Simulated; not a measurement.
Species: N$_{2}$H$_{3}$, charge 0, doublet. N2H3 (SMILES [NH]N, doublet).
B3LYP-D3(BJ)/def2-TZVP minimum from the program:
```
N
H 1 1.0085
H 1 1.0130 2 114.64
N 1 1.3477 2 113.79 3 144.88
H 4 1.0226 1 106.04 2 -167.86
```
Charge 0, spin multiplicity 2.

Total energies in hartree. UHF or UKS for unpaired electrons; spin-orbit terms are left out. Correlated methods leave the cores frozen. No relativity. For partners of very few electrons the exact lower level stands in for a higher one.

```csv
species,HF/cc-pVTZ,CCSD(T)/cc-pVTZ,HF/cc-pVQZ,CCSD(T)/cc-pVQZ,CCSD(T)/cc-pVDZ,CCSDT(Q)/cc-pVDZ
"1: N2H3 (SMILES [NH]N, doublet)",-110.62093,-111.05783,-110.62999,-111.09356,-110.93737,-110.93870
2: N (quartet),-54.40069,-54.51471,-54.40372,-54.52482,-54.47850,-54.47866
3: H (doublet),-0.49981,-0.49981,-0.49995,-0.49995,-0.49928,-0.49928
```

Work out the enthalpy of formation at 298 K (by atomisation, with harmonic B3LYP-D3(BJ) thermal terms and the atoms' measured values of the G2/97 table; no spin-orbit terms) in kcal/mol: take Hartree-Fock from cc-pVQZ, extrapolate the CCSD(T) correlation energy as X^-3 (X = 3, 4), and add CCSDT(Q) - CCSD(T) in cc-pVDZ. The further terms named in the bracket sum to +0.64081 hartree. 1 hartree = 627.51 kcal/mol.


Species 1: correlation (64·(-0.46357) - 27·(-0.43690))/37 = -0.48303; step -0.00133; E1 = -110.62999 + (-0.48303) + (-0.00133) = -111.11435
Species 2: correlation (64·(-0.12110) - 27·(-0.11402))/37 = -0.12627; step -0.00016; E2 = -54.40372 + (-0.12627) + (-0.00016) = -54.53015
Species 3: correlation (64·(0.00000) - 27·(0.00000))/37 = 0.00000; step +0.00000; E3 = -0.49995 + (0.00000) + (+0.00000) = -0.49995
+1·E1 -2·E2 -3·E3 +0.64081 = 0.08661 hartree = 54.3 kcal/mol. Measured: 53.7 kcal/mol, 224.9 kJ/mol (Active Thermochemical Tables 1.112 (ions: stationary electron), as tabulated in the package chemicals). The composite differs from it by +0.6 kcal/mol; core, relativistic and spin-orbit terms are not in it.
